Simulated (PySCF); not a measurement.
## How methods differ on the ionisation energy of Mt⁹⁴⁺

Mt⁹⁴⁺ [Ne] 3s2 3p3 (4S) → Mt⁹⁵⁺ [Ne] 3s2 3p2 (3P), as a difference of total energies. All numbers are calculated (PySCF 2.14, the spin-free X2C one-electron Hamiltonian (Gaussian nucleus), in an even-tempered Gaussian basis (16 s from 41 bohr⁻², ratio 2.5; 13 p from 53 bohr⁻², ratio 2.5; 4 d from 200 bohr⁻², ratio 2.7; 4 f from 290 bohr⁻², ratio 2.7)). Correlated levels: outer shells: 1s2 frozen; virtual orbitals above 40 to 60 times the deepest correlated orbital energy dropped. The calculations carry no spin-orbit coupling.

```csv
method,ionisation energy (eV)
UHF,15872.2
MP2 (outer shells),15873.2
SCS-MP2 (outer shells),15872.9
CCSD (outer shells),15873.2
CCSD(T) (outer shells),15873.2
```

Spin-orbit coupling is strong in these open shells (close to jj coupling). The scalar numbers leave it out and a first-order estimate fails, so it can dominate the gap to the real levels.

The ground level that NIST lists for one species does not belong to the high-spin term computed here, so part of any gap is the choice of state.

Breit and QED terms and the two-electron picture change are absent.

For comparison: 15100 ± 400 eV (theoretical estimate listed by NIST; NIST Atomic Spectra Database, ionization energies).
